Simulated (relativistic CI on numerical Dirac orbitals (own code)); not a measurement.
Radial Dirac CI calculation of Ra XXXIII.

Command:

```sh
python run_levels.py task.json out
```

Input:

```
atom Ra  Z=88  charge=32  electrons=56
nucleus A=226  rms_radius_fm=5.7211
hamiltonian dirac-coulomb  breit=on  qed=on  c_scale=1
orbitals kli  potential=per-configuration
slater_scale 1
correlation none
mixing on
grid step=0.0125 r_max=4.5
scf mixing=0.4 start=previous max_iterations=150 tolerance=2e-08 node_fill=0.2
configurations
  [Kr] 4d10 4f10
  [Ar] 3d10 4s 4p6 4d10 4f11
  [Ar] 3d10 4s2 4p4 4d10 4f12
end
```

Output:

```
SCF 1: [Kr] 4d10 4f10
 iter      energy (Ha)   residual   last orbital (Ha)
    1    -24373.944913   4.77e+00    -34.82329
    2    -24491.288081   1.75e+00    -40.81072
    3    -24519.205087   1.48e-01    -46.40062
    4    -24519.437130   4.36e-02    -46.39445
    5    -24519.438578   3.57e-03    -46.31092
    6    -24519.439948   4.27e-04    -46.28674
    7    -24519.440053   1.33e-04    -46.28860
    8    -24519.440018   1.37e-06    -46.28958
    9    -24519.440018   9.22e-07    -46.28957
   10    -24519.440017   2.18e-08    -46.28958
   11    -24519.440017   6.61e-10    -46.28958
SCF 2: [Ar] 3d10 4s 4p6 4d10 4f11
 iter      energy (Ha)   residual   last orbital (Ha)
    1    -24484.832253   1.55e-02    -46.28958
    2    -24484.835956   8.27e-03    -46.29745
    3    -24484.839569   3.99e-04    -46.30682
    4    -24484.839199   1.07e-04    -46.30729
    5    -24484.839170   1.48e-06    -46.30796
    6    -24484.839170   7.00e-07    -46.30796
    7    -24484.839170   6.40e-09    -46.30796
SCF 3: [Ar] 3d10 4s2 4p4 4d10 4f12
 iter      energy (Ha)   residual   last orbital (Ha)
    1    -24470.734441   2.30e-02    -46.28958
    2    -24470.738177   1.39e-02    -46.24600
    3    -24470.740806   1.82e-03    -46.20579
    4    -24470.742014   1.93e-04    -46.21206
    5    -24470.741879   1.51e-05    -46.21269
    6    -24470.741874   1.68e-06    -46.21278
    7    -24470.741874   1.54e-08    -46.21278
orbital energies (Ha): 3d5/2 -150.6655  4d3/2 -58.8786  4d5/2 -57.5301  4s -79.5341  4p1/2 -74.2928  4p3/2 -67.3229  4f5/2 -46.6540  4f7/2 -46.2896
configuration averages (Ha): Dirac-Coulomb, Breit, QED
  4s2 4p6 4f10                -24519.440017   31.582571   22.215755
  4s 4p6 4f11                 -24484.839170   31.494130   22.128636
  4s2 4p4 4f12                -24470.741874   31.378638   22.189291
levels: no., configuration, term, J, E (cm-1), weight
   1 4s2 4p6 4f10           5I   8                0.0  0.67
   2 4s2 4p6 4f10           3G   5            45951.9  0.45
   3 4s2 4p6 4f10           3D   2            54898.8  0.29
   4 4s2 4p6 4f10           5I   7            62618.4  0.84
   5 4s2 4p6 4f10           3H   6            63695.6  0.44
   6 4s2 4p6 4f10           3F   4            79577.0  0.41
   7 4s2 4p6 4f10           3F   4            86761.4  0.31
   8 4s2 4p6 4f10           3K   8            93192.9  0.28
   9 4s2 4p6 4f10           5I   5           100873.9  0.35
  10 4s2 4p6 4f10           5S   2           106170.2  0.37
  11 4s2 4p6 4f10           5G   6           108050.5  0.56
  12 4s2 4p6 4f10           3G   4           109145.3  0.33
  13 4s2 4p6 4f10           5F   3           115889.3  0.56
  14 4s2 4p6 4f10           3D   1           118230.0  0.49
lowest total energy -24466.653334 Ha
end: converged
```

Against the reference input this run has: start potential previous, node fill of the KLI weights 0.2. The reference run ends at -24466.630019 Ha with Breit and QED terms.
